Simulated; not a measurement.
# Ligand exchange: C3H7Br + SiH3(SH) → C3H8S + SiH3Br

Species: C3H7Br (2-bromopropane) `CC(C)Br`, singlet; SiH3(SH) (sulfanylsilane), singlet; C3H8S `CC(C)S`, singlet; SiH3Br `[SiH3]Br`, singlet. The partners trade Br for SH: C–Br and Si–SH bonds give way to C–SH and Si–Br.

Shapes, held fixed at every level: PBE0-D4/def2-TZVP. Flexible molecules stand in one conformer, not always the lowest. Programs: an electronic-structure code. The zero-point and thermal change to 298 K, harmonic and unscaled (PBE0-D4/def2-TZVP), is +1.0 kJ/mol.

Estimate ΔH(298 K) of this reaction.

The highest level, CCSD(T)/def2-TZVPP, gives ΔH(298 K) = -27.3 kJ/mol; the levels span -37.7 to -27.3. The column of differences is taken from that level and isn't an error. No measured value is set beside it here. Relativity is left out for Br. Outer-core shells of Br are correlated, in sets that cover them unevenly.

| level | kind | ΔH(298 K) (kJ/mol) | less CCSD(T)/def2-TZVPP |
| --- | --- | --- | --- |
| B3LYP-D4/def2-TZVPP | global hybrid | -27.9 | -0.6 |
| r2SCAN0-D4/def2-TZVPP | global hybrid | -30.4 | -3.1 |
| wB97M-V/def2-TZVPP | range-separated hybrid | -31.2 | -3.9 |
| B2PLYP/def2-TZVPP | double hybrid | -28.2 | -0.9 |
| CCSD/def2-SVP | coupled cluster or CI | -37.7 | -10.4 |
| CCSD/def2-TZVPP | coupled cluster or CI | -28.5 | -1.2 |
| CCSD(T)/def2-TZVPP | coupled cluster or CI | -27.3 | 0.0 |

Cost: 28 timed runs behind this (inputs of 5 to 12 atoms) took 0.45 s to 3.1 min of wall time each (median 5.1 s), on 2 to 4 threads of Arm Neoverse V1 (where recorded). For example: CCSD(T)/def2-SVP single point (4 runs), 0.45 to 7.5 s each; PBE0-D4/def2-TZVP vibrational analysis (4 runs), 20 s to 2.5 min each. The times give a sense of scale, and aren't a controlled comparison. Some hosts were shared with other jobs. The program was a development build.
